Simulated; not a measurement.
In(NMe3)H3 (C3H12InN). Total charge 0; singlet. Geometry PBE0-D4/def2-SVP, basis def2-TZVP.

```xyz
17

C     0.481   -1.078    0.994
C    -0.570   -0.847   -1.157
C     1.327    0.520   -0.593
In   -1.337    1.517    0.817
N     0.138   -0.156   -0.084
H     1.163   -1.876    0.641
H    -0.433   -1.542    1.390
H     0.971   -0.528    1.810
H    -1.485   -1.308   -0.761
H    -0.856   -0.126   -1.936
H     0.059   -1.635   -1.614
H     1.039    1.242   -1.370
H     1.818    1.069    0.223
H     2.048   -0.200   -1.024
H    -0.207    2.159    1.982
H    -2.571    0.409    1.363
H    -1.584    2.380   -0.680
```

```csv
run,HOMO (eV),LUMO (eV)
A,-6.43,-0.41
B,-7.30,-0.07
C,-8.67,0.73
D,-6.85,-0.16
E,-10.17,2.08
F,-6.13,-0.79
```

In the def2 sets In takes a core potential; there is no spin–orbit coupling. Another isomer (singlet) lies 1.14 eV lower at PBE0-D4/def2-TZVP; other spin states weren't run for this one.

Task: The runs used CAM-B3LYP, HF, PBE, PBE0, r2SCAN, r2SCANh. Estimate which is which.

Result: A r2SCAN (0 % exact exchange); B PBE0 (25 % exact exchange); C CAM-B3LYP (range-separated); D r2SCANh (10 % exact exchange); E HF (100 % exact exchange); F PBE (0 % exact exchange). Exact exchange lowers occupied and raises empty levels; among semilocal functionals meta-GGAs tend to open the gap a little, and such runs are hard to tell apart. The gap grows from 5.34 eV (PBE) to 12.26 eV (HF).

Cost: 6 timed runs behind this (inputs of 17 atoms) took 2.2 to 7 s of wall time each (median 4.6 s), on 4 threads of Arm Neoverse V2. Among them: PBE0-D4/def2-TZVP single point, 4.9 s. Launch command: `dft run in.yaml --threads 4 --pin off --events-out ev --progress --plain --max-ram 4787MiB`. The hosts were shared, and the program was a development build.
